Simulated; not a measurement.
Species: (OCH3GeO1.5)8 cube (charge 0, multiplicity 1).

Calculation: PBE-D3(BJ)/def2-SVP. No frequencies were computed at this level.

Input:
```yaml
crystal:
  periodic: [false, false, false]
  atoms:
    - { symbol: Ge, position_ang: [2.243494, 0.120744, 1.711052] }
    - { symbol: Ge, position_ang: [-0.00021, 2.492362, 1.70684] }
    - { symbol: Ge, position_ang: [-2.327456, 0.223287, 1.73551] }
    - { symbol: Ge, position_ang: [-0.114791, -2.166626, 1.667472] }
    - { symbol: Ge, position_ang: [2.257721, 0.159063, -1.533944] }
    - { symbol: Ge, position_ang: [-0.043663, 2.511003, -1.560874] }
    - { symbol: Ge, position_ang: [-2.355015, 0.273635, -1.557672] }
    - { symbol: Ge, position_ang: [-0.0986, -2.115266, -1.574467] }
    - { symbol: O, position_ang: [1.379931, 1.531123, 2.100765] }
    - { symbol: O, position_ang: [1.342672, -1.316512, 2.011966] }
    - { symbol: O, position_ang: [2.803379, 0.11017, 0.074776] }
    - { symbol: O, position_ang: [-1.427807, 1.611711, 2.120876] }
    - { symbol: O, position_ang: [-0.000002, 3.01436, 0.092696] }
    - { symbol: O, position_ang: [-1.493529, -1.255973, 2.061715] }
    - { symbol: O, position_ang: [-2.844674, 0.232407, 0.093177] }
    - { symbol: O, position_ang: [-0.103485, -2.70002, 0.022751] }
    - { symbol: O, position_ang: [1.362105, 1.583783, -1.909028] }
    - { symbol: O, position_ang: [1.332237, -1.233492, -1.951211] }
    - { symbol: O, position_ang: [-1.467454, 1.670759, -1.975512] }
    - { symbol: O, position_ang: [-1.491523, -1.167217, -1.936329] }
    - { symbol: O, position_ang: [3.596173, 0.170386, 2.75211] }
    - { symbol: C, position_ang: [4.743466, -0.690417, 2.684799] }
    - { symbol: H, position_ang: [4.479441, -1.707076, 2.978197] }
    - { symbol: H, position_ang: [5.459102, -0.272439, 3.392677] }
    - { symbol: H, position_ang: [5.169937, -0.696803, 1.681195] }
    - { symbol: O, position_ang: [0.054488, 3.943165, 2.600671] }
    - { symbol: C, position_ang: [0.047297, 4.040722, 4.03503] }
    - { symbol: H, position_ang: [-0.862413, 3.603892, 4.44792] }
    - { symbol: H, position_ang: [0.081184, 5.1088, 4.249252] }
    - { symbol: H, position_ang: [0.919971, 3.544325, 4.460506] }
    - { symbol: O, position_ang: [-3.681536, 0.310657, 2.771533] }
    - { symbol: C, position_ang: [-4.618134, -0.745777, 3.034032] }
    - { symbol: H, position_ang: [-5.269407, -0.903422, 2.173597] }
    - { symbol: H, position_ang: [-5.204853, -0.405745, 3.887296] }
    - { symbol: H, position_ang: [-4.103208, -1.675005, 3.280374] }
    - { symbol: O, position_ang: [-0.241112, -3.540038, 2.675319] }
    - { symbol: C, position_ang: [0.597509, -4.703999, 2.620746] }
    - { symbol: H, position_ang: [0.63718, -5.111013, 1.609857] }
    - { symbol: H, position_ang: [0.135839, -5.424193, 3.296106] }
    - { symbol: H, position_ang: [1.606063, -4.467558, 2.96139] }
    - { symbol: O, position_ang: [3.70646, 0.16012, -2.442542] }
    - { symbol: C, position_ang: [3.808688, 0.282357, -3.868124] }
    - { symbol: H, position_ang: [3.400517, -0.600516, -4.361321] }
    - { symbol: H, position_ang: [4.875543, 0.36464, -4.075797] }
    - { symbol: H, position_ang: [3.289201, 1.172494, -4.224736] }
    - { symbol: O, position_ang: [-0.061183, 3.893311, -2.559175] }
    - { symbol: C, position_ang: [0.76931, 5.055605, -2.400739] }
    - { symbol: H, position_ang: [0.715577, 5.439114, -1.38136] }
    - { symbol: H, position_ang: [0.370023, 5.790512, -3.099483] }
    - { symbol: H, position_ang: [1.805575, 4.825335, -2.651152] }
    - { symbol: O, position_ang: [-3.739279, 0.35625, -2.554173] }
    - { symbol: C, position_ang: [-4.88223, -0.509044, -2.497622] }
    - { symbol: H, position_ang: [-4.602625, -1.541642, -2.7114] }
    - { symbol: H, position_ang: [-5.560711, -0.139523, -3.266566] }
    - { symbol: H, position_ang: [-5.362931, -0.455371, -1.520049] }
    - { symbol: O, position_ang: [-0.145051, -3.541856, -2.517511] }
    - { symbol: C, position_ang: [-0.209349, -3.600749, -3.949265] }
    - { symbol: H, position_ang: [-1.056263, -3.02798, -4.328981] }
    - { symbol: H, position_ang: [-0.334859, -4.656306, -4.190399] }
    - { symbol: H, position_ang: [0.713273, -3.224811, -4.392772] }
basis:
  gaussian: { orbitals: def2-svp }
hamiltonian:
  xc: pbe
  dispersion: d3bj
relax:
  max_steps: 150
  f_tol: 0.02
scf:
  lower_state_search: "off"
```

Output:

```
[...]
these checks for a lower state are left out or cut short: stability, starts, cluster_reference, orbital_swaps, neighbouring_geometries, increment
8324 factors; their error is unknown
mean field evaluation 64: about -501577.0438 eV, gradient 3.5e-1 eV
mean field -501577.04406911 eV, -18432.6163884085 hartree, gradient 1.6e-6 eV, S^2 0.000000; 0 other end points of the search recorded, 0 dependent functions left out
reference -501577.04417149 eV, -18432.6163921707 hartree; 244, 244 occupied and 524, 524 virtual orbitals, 8324 factors
relax step   6: F+E_penalty+E_count = -501579.34775708 eV  Δ(F+E_penalty+E_count) = -1.484e-1 eV  max|allowed force component| = 1.046e-1 eV/Å  Δτ_max = 0.2000 Å  (26 SCF iters, accepted)
these checks for a lower state are left out or cut short: stability, starts, cluster_reference, orbital_swaps, neighbouring_geometries, increment
8324 factors; their error is unknown
mean field -501577.07081393 eV, -18432.6173712625 hartree, gradient 1.4e-6 eV, S^2 0.000000; 0 other end points of the search recorded, 0 dependent functions left out
reference -501577.07091624 eV, -18432.6173750221 hartree; 244, 244 occupied and 524, 524 virtual orbitals, 8324 factors
relax step   7: F+E_penalty+E_count = -501579.40265033 eV  Δ(F+E_penalty+E_count) = -5.489e-2 eV  max|allowed force component| = 2.004e-1 eV/Å  Δτ_max = 0.1933 Å  (27 SCF iters, accepted)
these checks for a lower state are left out or cut short: stability, starts, cluster_reference, orbital_swaps, neighbouring_geometries, increment
8324 factors; their error is unknown
mean field -501577.08938307 eV, -18432.6180536656 hartree, gradient 2.6e-6 eV, S^2 0.000000; 0 other end points of the search recorded, 0 dependent functions left out
reference -501577.08948503 eV, -18432.6180574126 hartree; 244, 244 occupied and 524, 524 virtual orbitals, 8324 factors
relax step   8: F+E_penalty+E_count = -501579.42989010 eV  Δ(F+E_penalty+E_count) = -2.724e-2 eV  max|allowed force component| = 2.329e-2 eV/Å  Δτ_max = 0.0781 Å  (20 SCF iters, accepted)
these checks for a lower state are left out or cut short: stability, starts, cluster_reference, orbital_swaps, neighbouring_geometries, increment
8324 factors; their error is unknown
mean field -501577.09068825 eV, -18432.6181016303 hartree, gradient 2.5e-6 eV, S^2 0.000000; 0 other end points of the search recorded, 0 dependent functions left out
reference -501577.09078994 eV, -18432.6181053673 hartree; 244, 244 occupied and 524, 524 virtual orbitals, 8324 factors
relax step   9: F+E_penalty+E_count = -501579.44141048 eV  Δ(F+E_penalty+E_count) = -1.152e-2 eV  max|allowed force component| = 4.124e-2 eV/Å  Δτ_max = 0.1393 Å  (20 SCF iters, accepted)
these checks for a lower state are left out or cut short: stability, starts, cluster_reference, orbital_swaps, neighbouring_geometries, increment
8324 factors; their error is unknown
mean field evaluation 96: about -501577.0894 eV, gradient 1.3e-6 eV
mean field -501577.08942425 eV, -18432.6180551789 hartree, gradient 1.3e-6 eV, S^2 0.000000; 0 other end points of the search recorded, 0 dependent functions left out
reference -501577.08952568 eV, -18432.6180589064 hartree; 244, 244 occupied and 524, 524 virtual orbitals, 8324 factors
relax step  10: F+E_penalty+E_count = -501579.44707963 eV  Δ(F+E_penalty+E_count) = -5.669e-3 eV  max|allowed force component| = 1.249e-1 eV/Å  Δτ_max = 0.1764 Å  (20 SCF iters, accepted)
these checks for a lower state are left out or cut short: stability, starts, cluster_reference, orbital_swaps, neighbouring_geometries, increment
8324 factors; their error is unknown
mean field -501577.09456127 eV, -18432.6182439611 hartree, gradient 1.4e-6 eV, S^2 0.000000; 0 other end points of the search recorded, 0 dependent functions left out
reference -501577.09466277 eV, -18432.6182476911 hartree; 244, 244 occupied and 524, 524 virtual orbitals, 8324 factors
relax step  11: F+E_penalty+E_count = -501579.45123702 eV  Δ(F+E_penalty+E_count) = -4.157e-3 eV  max|allowed force component| = 6.784e-2 eV/Å  Δτ_max = 0.0305 Å  (22 SCF iters, accepted)
these checks for a lower state are left out or cut short: stability, starts, cluster_reference, orbital_swaps, neighbouring_geometries, increment
8324 factors; their error is unknown
mean field -501577.09746994 eV, -18432.6183508528 hartree, gradient 1.8e-6 eV, S^2 0.000000; 0 other end points of the search recorded, 0 dependent functions left out
reference -501577.09757154 eV, -18432.6183545866 hartree; 244, 244 occupied and 524, 524 virtual orbitals, 8324 factors
relax step  12: F+E_penalty+E_count = -501579.45452910 eV  Δ(F+E_penalty+E_count) = -3.292e-3 eV  max|allowed force component| = 4.469e-2 eV/Å  Δτ_max = 0.0650 Å  (21 SCF iters, accepted)
these checks for a lower state are left out or cut short: stability, starts, cluster_reference, orbital_swaps, neighbouring_geometries, increment
8324 factors; their error is unknown
mean field -501577.09677041 eV, -18432.6183251455 hartree, gradient 1.6e-6 eV, S^2 0.000000; 0 other end points of the search recorded, 0 dependent functions left out
reference -501577.09687201 eV, -18432.6183288792 hartree; 244, 244 occupied and 524, 524 virtual orbitals, 8324 factors
relax step  13: F+E_penalty+E_count = -501579.45581023 eV  Δ(F+E_penalty+E_count) = -1.281e-3 eV  max|allowed force component| = 4.689e-2 eV/Å  Δτ_max = 0.0680 Å  (21 SCF iters, accepted)
these checks for a lower state are left out or cut short: stability, starts, cluster_reference, orbital_swaps, neighbouring_geometries, increment
8324 factors; their error is unknown
mean field -501577.09666776 eV, -18432.6183213732 hartree, gradient 1.3e-6 eV, S^2 0.000000; 0 other end points of the search recorded, 0 dependent functions left out
reference -501577.09676940 eV, -18432.6183251084 hartree; 244, 244 occupied and 524, 524 virtual orbitals, 8324 factors
relax step  14: F+E_penalty+E_count = -501579.45624258 eV  Δ(F+E_penalty+E_count) = -4.323e-4 eV  max|allowed force component| = 5.431e-2 eV/Å  Δτ_max = 0.0424 Å  (22 SCF iters, accepted)
these checks for a lower state are left out or cut short: stability, starts, cluster_reference, orbital_swaps, neighbouring_geometries, increment
8324 factors; their error is unknown
mean field evaluation 128: about -501577.0966 eV, gradient 3.5e-1 eV
mean field -501577.09683620 eV, -18432.6183275630 hartree, gradient 1.3e-6 eV, S^2 0.000000; 0 other end points of the search recorded, 0 dependent functions left out
reference -501577.09693788 eV, -18432.6183312998 hartree; 244, 244 occupied and 524, 524 virtual orbitals, 8324 factors
relax step  15: F+E_penalty+E_count = -501579.45650476 eV  Δ(F+E_penalty+E_count) = -2.622e-4 eV  max|allowed force component| = 4.071e-2 eV/Å  Δτ_max = 0.0269 Å  (22 SCF iters, accepted)
these checks for a lower state are left out or cut short: stability, starts, cluster_reference, orbital_swaps, neighbouring_geometries, increment
8324 factors; their error is unknown
mean field -501577.09721821 eV, -18432.6183416018 hartree, gradient 1.3e-6 eV, S^2 0.000000; 0 other end points of the search recorded, 0 dependent functions left out
reference -501577.09731994 eV, -18432.6183453404 hartree; 244, 244 occupied and 524, 524 virtual orbitals, 8324 factors
relax step  16: F+E_penalty+E_count = -501579.45671319 eV  Δ(F+E_penalty+E_count) = -2.084e-4 eV  max|allowed force component| = 1.177e-2 eV/Å  Δτ_max = 0.0336 Å  (22 SCF iters, accepted)
Total energy: -501579.45681493 eV, -18432.7050551818 hartree
Atom 0 at     2.212013     0.203683     1.764896 Å, force     0.000562     0.000801     0.002301 eV/Å
Atom 1 at     0.004712     2.587080     1.801842 Å, force    -0.000977     0.000755     0.000794 eV/Å
Atom 2 at    -2.363072     0.352347     1.839506 Å, force    -0.000277     0.001709     0.001611 eV/Å
Atom 3 at    -0.161790    -2.038318     1.766958 Å, force    -0.000916     0.000231     0.002300 eV/Å
Atom 4 at     2.175660     0.247693    -1.483400 Å, force     0.001838    -0.000216     0.002938 eV/Å
Atom 5 at    -0.084450     2.612541    -1.455988 Å, force    -0.001268    -0.002148     0.000736 eV/Å
Atom 6 at    -2.425710     0.389069    -1.433157 Å, force     0.000774     0.001721     0.001102 eV/Å
Atom 7 at    -0.201419    -2.001036    -1.480742 Å, force    -0.000914    -0.001075     0.002949 eV/Å
Atom 8 at     1.075581     1.342512     2.493109 Å, force    -0.000151    -0.000797    -0.000718 eV/Å
Atom 9 at     1.504522    -1.425366     1.652994 Å, force     0.000727    -0.000622    -0.000348 eV/Å
Atom 10 at     2.713955     0.714230     0.133494 Å, force    -0.000474     0.000360    -0.001704 eV/Å
Atom 11 at    -1.666710     1.974952     1.829446 Å, force     0.000664    -0.001311    -0.001338 eV/Å
Atom 12 at     0.512602     3.026689     0.169760 Å, force     0.000943     0.001033     0.000336 eV/Å
Atom 13 at    -1.244020    -0.859294     2.513695 Å, force     0.000091    -0.000641    -0.001303 eV/Å
Atom 14 at    -2.834821    -0.168683     0.205514 Å, force    -0.000472    -0.001171    -0.000057 eV/Å
Atom 15 at    -0.698215    -2.513935     0.135523 Å, force    -0.000395    -0.000240    -0.001288 eV/Å
Atom 16 at     1.012699     1.407770    -2.168099 Å, force    -0.000720     0.001064    -0.001506 eV/Å
Atom 17 at     1.466569    -1.383774    -1.517361 Å, force     0.001147    -0.000427    -0.001248 eV/Å
Atom 18 at    -1.750960     2.023877    -1.407357 Å, force    -0.000359     0.000484    -0.000339 eV/Å
Atom 19 at    -1.298773    -0.777647    -2.164146 Å, force    -0.000246    -0.000302    -0.002470 eV/Å
Atom 20 at     3.633982     0.176690     2.806647 Å, force     0.000533    -0.000370    -0.000651 eV/Å
Atom 21 at     4.728250    -0.660993     2.434445 Å, force     0.001065    -0.000927    -0.001101 eV/Å
Atom 22 at     4.449951    -1.738483     2.440946 Å, force    -0.000044     0.001142     0.000172 eV/Å
Atom 23 at     5.530878    -0.503267     3.182356 Å, force    -0.000910     0.000594    -0.000253 eV/Å
Atom 24 at     5.128947    -0.403734     1.429054 Å, force    -0.001085     0.000232     0.001405 eV/Å
Atom 25 at     0.092462     4.053474     2.772931 Å, force    -0.001181    -0.001347     0.003499 eV/Å
Atom 26 at    -0.246243     3.967716     4.158620 Å, force     0.000074     0.001017    -0.002361 eV/Å
Atom 27 at    -1.292223     3.621167     4.310862 Å, force     0.002152     0.000410    -0.000014 eV/Å
Atom 28 at    -0.149708     4.987585     4.581426 Å, force    -0.000441    -0.001970    -0.001027 eV/Å
Atom 29 at     0.439468     3.289913     4.713226 Å, force    -0.001416     0.000794    -0.000279 eV/Å
Atom 30 at    -3.780406     0.439221     2.884614 Å, force     0.000663    -0.001589    -0.000591 eV/Å
Atom 31 at    -4.537185    -0.752293     3.096973 Å, force    -0.000133    -0.000428     0.000677 eV/Å
Atom 32 at    -5.003612    -1.123153     2.157090 Å, force     0.000344     0.000160     0.000761 eV/Å
Atom 33 at    -5.345817    -0.503819     3.813097 Å, force     0.000420     0.000267    -0.000106 eV/Å
Atom 34 at    -3.919528    -1.568356     3.532957 Å, force    -0.000252     0.001102    -0.000478 eV/Å
Atom 35 at    -0.217283    -3.464767     2.802830 Å, force    -0.000430     0.000178    -0.000313 eV/Å
Atom 36 at     0.560894    -4.601449     2.429789 Å, force     0.002007    -0.001691    -0.000587 eV/Å
Atom 37 at     0.288401    -4.982513     1.420715 Å, force    -0.000347     0.000996     0.000671 eV/Å
Atom 38 at     0.355399    -5.398181     3.172492 Å, force    -0.000198     0.000793    -0.000250 eV/Å
Atom 39 at     1.652005    -4.382920     2.443723 Å, force    -0.001109     0.000142     0.000067 eV/Å
Atom 40 at     3.631670     0.245354    -2.483372 Å, force    -0.000680    -0.001176    -0.000053 eV/Å
Atom 41 at     3.495152    -0.042055    -3.872741 Å, force     0.000464     0.001807    -0.000775 eV/Å
Atom 42 at     3.127175    -1.077745    -4.051622 Å, force     0.000249     0.001450    -0.000079 eV/Å
Atom 43 at     4.500612     0.051940    -4.330203 Å, force    -0.001646    -0.000377     0.000015 eV/Å
Atom 44 at     2.809106     0.669188    -4.384559 Å, force     0.001509    -0.001542     0.000720 eV/Å
Atom 45 at    -0.099458     4.061278    -2.457946 Å, force     0.011771     0.006442    -0.000018 eV/Å
Atom 46 at     1.100463     4.830959    -2.548932 Å, force    -0.010774    -0.003765     0.000690 eV/Å
Atom 47 at     1.433790     5.203288    -1.555332 Å, force     0.000273    -0.002085    -0.005503 eV/Å
Atom 48 at     0.880059     5.703356    -3.195966 Å, force     0.001236    -0.001755     0.001189 eV/Å
Atom 49 at     1.932671     4.253447    -3.010081 Å, force    -0.000964     0.001807     0.002950 eV/Å
Atom 50 at    -3.886273     0.475377    -2.417173 Å, force    -0.000914    -0.002260    -0.000914 eV/Å
Atom 51 at    -4.673610    -0.705859    -2.559256 Å, force    -0.000561     0.002404     0.001763 eV/Å
Atom 52 at    -4.099070    -1.540187    -3.020213 Å, force    -0.000745     0.000314     0.000702 eV/Å
Atom 53 at    -5.522515    -0.455849    -3.226646 Å, force     0.001073    -0.000913     0.001180 eV/Å
Atom 54 at    -5.083533    -1.054954    -1.585368 Å, force     0.000934     0.000529    -0.002962 eV/Å
Atom 55 at    -0.279980    -3.455578    -2.480402 Å, force     0.001590     0.001178    -0.000407 eV/Å
Atom 56 at     0.040663    -3.340079    -3.864370 Å, force    -0.002005    -0.000149    -0.000084 eV/Å
Atom 57 at    -0.621875    -2.617618    -4.391377 Å, force     0.001305    -0.001238     0.000535 eV/Å
Atom 58 at    -0.100270    -4.340341    -4.321155 Å, force     0.000367     0.000914    -0.000774 eV/Å
Atom 59 at     1.098219    -3.030450    -4.024567 Å, force    -0.001771    -0.000296    -0.000164 eV/Å
Dipole moment:     0.225096    -0.614727    -0.321571 e Å
Checks for a lower state left out: stability, starts, cluster_reference, orbital_swaps, neighbouring_geometries, increment
```

Cost: very roughly 30 core-minutes.
